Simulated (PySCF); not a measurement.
C5H8F3NSi2.
Bonds: F1–C2, C2–F3, C2–F4, C2–Si5, Si5–Si6, Si6–N7, N7–C8 (aromatic), C8–C9 (aromatic), C9–C10 (aromatic), C10–C11 (aromatic), N7–C11 (aromatic). Hydrogens: H12, H13 on Si5; H14, H15 on Si6; H16 on C8; H17 on C9; H18 on C10; H19 on C11.

Method used: PBE0-D3(BJ)/def2-SVP geometry optimisation, gas phase in PySCF.

(1) Give the optimised bond lengths and angles.

Results:

(1) 
| bond | length (Å) | order |
| --- | --- | --- |
| F1–C2, C2–F3, C2–F4 | 1.341 | single |
| C2–Si5 | 1.937 | single |
| Si5–Si6 | 2.345 | single |
| Si6–N7 | 1.773 | single |
| N7–C8, N7–C11 | 1.381 | aromatic |
| C8–C9, C10–C11 | 1.374 | aromatic |
| C9–C10 | 1.424 | aromatic |
| Si5–H12, Si5–H13 | 1.490 | single |
| Si6–H14, Si6–H15 | 1.491 | single |
| C8–H16, C11–H19 | 1.089 | single |
| C9–H17, C10–H18 | 1.088 | single |

Bonds in one row agree within 0.01 Å and their mean is given. Orders are formal, as drawn. A selection of angles:
| angle | degrees |
| --- | --- |
| F1–C2–F3 | 107.0 |
| F1–C2–Si5 | 110.9 |
| F4–C2–Si5 | 113.1 |
| C2–Si5–Si6 | 107.1 |
| Si5–Si6–N7 | 107.2 |
| Si6–N7–C8 | 126.0 |
| C8–N7–C11 | 107.9 |
| N7–C8–C9 | 108.9 |
| C8–C9–C10 | 107.1 |

Dihedral angles: F1–C2–Si5–Si6 57° (synclinal); C2–Si5–Si6–N7 -178° (antiperiplanar); Si5–Si6–N7–C8 -42° (synclinal). The mirror-image conformer, all signs reversed, is as good.

N7 (pyrrole-type nitrogen) is planar (angles 126.0°, 126.0° and 107.9°, sum 359.9°, 0.03 Å off the plane of its three neighbours). The 5-membered ring N7–C8–C9–C10–C11 has internal angles of 107.1° to 108.9° (sum 540°, against 540° for a flat polygon); it is planar, 0.00 Å rms from its mean plane, widest ring torsion 0°. Si6 (SiH2 silicon) is tetrahedral (angles from 106.8° to 111.7°). Si5 (SiH2 silicon) is tetrahedral (angles from 106.9° to 112.7°). Of the pairs four or more bonds apart, Si5···H16 is among the closest relative to their van der Waals radii: 3.24 Å, 98 % of the sum of Bondi's values. The C–C distances run from 1.374 Å (C8–C9, aromatic) to 1.424 Å (C9–C10, aromatic), a spread of 0.050 Å.

Point group: C1 (no symmetry element, even within 0.4 Å). Not checked by PBE0-D3(BJ)/def2-SVP frequencies. The numbers are those of one conformer.

Run time: the PBE0-D3(BJ)/def2-SVP geometry optimisation behind this (19 atoms in its input) took 3.9 min on one thread of Arm Neoverse V1, with a peak memory of 1 GiB. The host was shared with other jobs.
